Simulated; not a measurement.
Results of a calculation; reference values are marked as such.
Species: P II. Configuration: [Ne] 3s2 3p2. Code: a radial shooting solver on a logarithmic mesh with Libxc functionals. Model: Dirac Kohn-Sham, AM05, spin-unpolarised, spherical densities, finite nucleus; open shells fill j = l - 1/2 first; Fermi nuclear charge, rms radius 3.1889 fm.

Normalised radial functions P(r) = r R(r) (large component), r in bohr:

| r | 3p3/2 |
|---|---|
| 0.004273 | 0.0005 |
| 0.004817 | 0.0007 |
| 0.005432 | 0.0009 |
| 0.006124 | 0.0011 |
| 0.00696 | 0.0014 |
| 0.007848 | 0.0017 |
| 0.008849 | 0.0022 |
| 0.009977 | 0.0028 |
| 0.01134 | 0.0035 |
| 0.01278 | 0.0045 |
| 0.01441 | 0.0056 |
| 0.01625 | 0.0070 |
| 0.01847 | 0.0089 |
| 0.02083 | 0.0111 |
| 0.02348 | 0.0138 |
| 0.02648 | 0.0172 |
| 0.03009 | 0.0216 |
| 0.03393 | 0.0268 |
| 0.03825 | 0.0329 |
| 0.04313 | 0.0404 |
| 0.04902 | 0.0500 |
| 0.05527 | 0.0608 |
| 0.06232 | 0.0734 |
| 0.07026 | 0.0882 |
| 0.07986 | 0.1064 |
| 0.09004 | 0.1258 |
| 0.1015 | 0.1476 |
| 0.1145 | 0.1714 |
| 0.1301 | 0.1986 |
| 0.1467 | 0.2252 |
| 0.1654 | 0.2518 |
| 0.1865 | 0.2772 |
| 0.2119 | 0.3010 |
| 0.2389 | 0.3181 |
| 0.2694 | 0.3278 |
| 0.3038 | 0.3277 |
| 0.3452 | 0.3142 |
| 0.3893 | 0.2866 |
| 0.4389 | 0.2430 |
| 0.4948 | 0.1826 |
| 0.5624 | 0.0997 |
| 0.6341 | 0.0065 |
| 0.715 | -0.0990 |
| 0.8061 | -0.2125 |
| 0.9162 | -0.3362 |
| 1.033 | -0.4483 |
| 1.165 | -0.5501 |
| 1.313 | -0.6346 |
| 1.493 | -0.6978 |
| 1.683 | -0.7261 |
| 1.897 | -0.7216 |
| 2.139 | -0.6850 |
| 2.431 | -0.6154 |
| 2.741 | -0.5293 |
| 3.091 | -0.4326 |
| 3.485 | -0.3350 |
| 3.961 | -0.2392 |
| 4.466 | -0.1635 |
| 5.035 | -0.1042 |
| 5.677 | -0.0614 |
| 6.453 | -0.0318 |
| 7.275 | -0.0155 |

3p3/2 (empty): eigenvalue -14.122 eV, 1 radial node at r = 0.639 bohr, <r> = 2.14 bohr, 90 % of the charge inside 3.30 bohr.

Time and hardware: the calculation behind this needed 0.07 s (wall time) on one thread (processor not recorded).
